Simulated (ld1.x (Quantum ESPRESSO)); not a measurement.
Plane-wave convergence, TM potential for plutonium

ld1.x (Quantum ESPRESSO) 7.5 input, shortened:

```
&input
   title='Pu', zed=94., rel=1, dft='PBE', iswitch=3,
   config='[Rn] 5f6 6d0 7s2 7p0'
 /
 &inputp
   pseudotype=2, tm=.true., lloc=0,
   nlcc=.true., rcore=1.40
 /
4
6P  2  1   6.00   0.00  1.80  1.80  0.0
6D  3  2   0.00   0.00  3.60  3.60  0.0
5F  4  3   6.00   0.00  1.65  1.65  0.0
6S  1  0   2.00   0.00  1.50  1.50  0.0
 &test
   configts(1)='5f6 6s2 6p6 6d0 7s2 7p0'
 /
```

Occupied shells without a wave of their own: 7s. They enter only through the test configuration that unscreens the potential, and ld1.x also counts them in the model core charge.

The pseudo-atom Hamiltonian at the reference potential is diagonalised in spherical Bessel functions j_l(qr) that vanish at 20 bohr, with q² up to the cutoff. All-electron valence levels (Ry): 6p -1.6449, 7p -0.0707, 6d -0.0967, 5f -0.1449, 6s -3.6025, 7s -0.2831.

**Question.** How do the lowest levels (Ry) of each channel move with the cutoff, and are there ghosts?

**Answer.**

```csv
cutoff (Ry),p #1,p #2,d #1,f #1,f #2,s #1,s #2,Σ f·Δε (mRy)
8,-1.5302,-0.0646,-0.0927,0.0946,0.2039,-2.9102,-0.2089,3667.0
18,-1.6056,-0.0685,-0.0967,0.0945,0.2033,-3.5197,-0.2752,1862.4
35,-1.6412,-0.0710,-0.0967,0.0944,0.2018,-3.5622,-0.2829,1547.9
60,-1.6447,-0.0712,-0.0967,0.0345,0.0963,-3.6003,-0.2869,1082.9
100,-1.6449,-0.0712,-0.0967,-0.1439,0.0951,-3.6021,-0.2871,7.0
160,-1.6450,-0.0712,-0.0967,-0.1449,0.0951,-3.6025,-0.2872,0.4
400,-1.6450,-0.0712,-0.0967,-0.1449,0.0951,-3.6025,-0.2872,0.0
```

Result: no extra level below or beside the all-electron valence levels (p, d, f, s tested); 10 mRy is reached at 100 Ry and 1 mRy at 120 Ry.

ld1.x takes every shell without a wave as core, so the model core holds the 7s electrons as well and exchange and correlation see them twice. This cancels in the reference configuration, but the file is broken for other ones, and its errors say nothing about a proper core correction. 2 of 7 tests not solved or not reliable.

Timing: the run behind this took 11 s (wall time) on one thread (processor not recorded).
